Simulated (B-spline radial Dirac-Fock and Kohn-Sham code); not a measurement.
# Core and valence levels of Pa⁶²⁺

System: protactinium as Pa⁶²⁺ in the configuration [Ar] 3d10 4s1; nuclear rms radius 5.6995 fm (A = 231).

Method: Dirac-Fock energy differences between relaxed states, corrected for Breit and QED terms. Computed with a radial B-spline solver. Correlation and solid-state effects are left out. Energies are counted from the vacuum level. Subshells whose hole state is unreliable or did not converge are left out.

All terms are in eV, carry their sign (relaxation lowers the binding energy) and add up to the binding energy; ⟨r⟩ is the mean radius of the orbital in the initial state.

```tsv
subshell	−ε (Koopmans)	relaxation	Breit	self-energy	vacuum polarisation	binding energy	⟨r⟩ (bohr)
1s	117310.1	-60.00	-459.97	-327.21	80.35	116543.3	0.014
2s	25083.7	-22.39	-58.09	-53.50	12.61	24962.4	0.057
2p1/2	24308.1	-25.68	-95.26	-4.58	1.43	24184.0	0.047
2p3/2	20657.8	-20.73	-51.81	-5.07	-0.35	20579.8	0.057
3p1/2	8675.9	-4.20	-21.27	-1.58	0.40	8649.3	0.138
3p3/2	7788.3	-3.12	-11.27	-1.53	-0.10	7772.3	0.154
3d3/2	7272.4	-4.63	-10.09	0.66	-0.11	7258.2	0.133
3d5/2	7089.7	-4.12	-7.02	0.20	-0.11	7078.7	0.138
4s	4462.0	-0.27	-4.60	-4.56	1.07	4453.6	0.289
```

For the deepest level, K (1s), the Breit terms make up -0.395 % of the binding energy, QED -0.212 % and orbital relaxation -0.051 %.

Spin-orbit splittings: 2p 3604.1 eV, 3p 877.0 eV, 3d 179.5 eV.

Going to the tabulated ground configuration of the next ion removes an electron from N1 (4s), computed at 4453.6 eV. NIST lists 4454 ± 5 eV as the ionisation energy of this species (semi-empirical), +0.38 eV from the computed value, within the stated uncertainty.
